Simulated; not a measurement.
```yaml
crystal:
  periodic: [false, false, false]
  atoms:
    - {symbol: Ni, position_ang: [-0.000002, -0.000001, -0.000004]}
    - {symbol: F, position_ang: [-0.017483, -0.021625, 1.727106]}
    - {symbol: F, position_ang: [0.017485, 0.021626, -1.727112]}
basis:
  gaussian: {orbitals: def2-TZVP, initial_orbitals: start.molden}
hamiltonian: {xc: pbe}
correlation: {method: rpa}
scf: {omitted_lower_state_checks: [starts]}
```

The file start.molden holds the orbitals of an earlier run on this structure, at another level or in another basis.

```sh
$ dft run in.yaml --threads 2 --pin off --events-out ev --progress --plain --max-ram 4352MiB
```

Output, abridged:

```
Functional definition: PBE
850 factors; integrals over basis functions are off by at most 8.6e-4 eV
mean field evaluation 1: about -46467.9468 eV, gradient 1.1e1 eV
mean field evaluation 2: about -46468.2250 eV, gradient 8.6e-1 eV
mean field evaluation 4: about -46468.2153 eV, gradient 6.0e-2 eV
mean field evaluation 8: about -46468.2855 eV, gradient 2.4e-1 eV
mean field evaluation 16: about -46468.2857 eV, gradient 6.1e-7 eV
mean field -46468.28565396 eV, -1707.6780004478 hartree, gradient 6.1e-7 eV, S^2 0.000000; 0 other end points of the search recorded, 0 dependent functions left out; unrestricted orbitals would lower it
mean field evaluation 32: about -46418.6672 eV, gradient 1.0e-2 eV
7 core orbitals not correlated: weight in the atoms' cores, before any rotation towards them, 1.000 or more for the frozen orbitals, at most 0.000 for the correlated occupied ones
reference -46412.66482006 eV, -1705.6339725032 hartree; 16, 16 occupied and 84, 84 virtual orbitals, 850 factors
Error: the energy between an occupied orbital and the lowest state that it is excited into in its spin channel is -0.7919 eV and must be positive: a state without a gap has no random-phase energy
```

(1) Can the result of this run be used?

Answers

(1) No. The run stopped with an error. The reference has no gap: an occupied orbital lies above an empty one, and the correlation energy can't be formed.

The calculation behind this (3 atoms in its input) lasted 8.5 s of wall time on 2 threads of Intel Xeon Platinum 8488C. The host was shared, so the time is rough. The program was a development build.
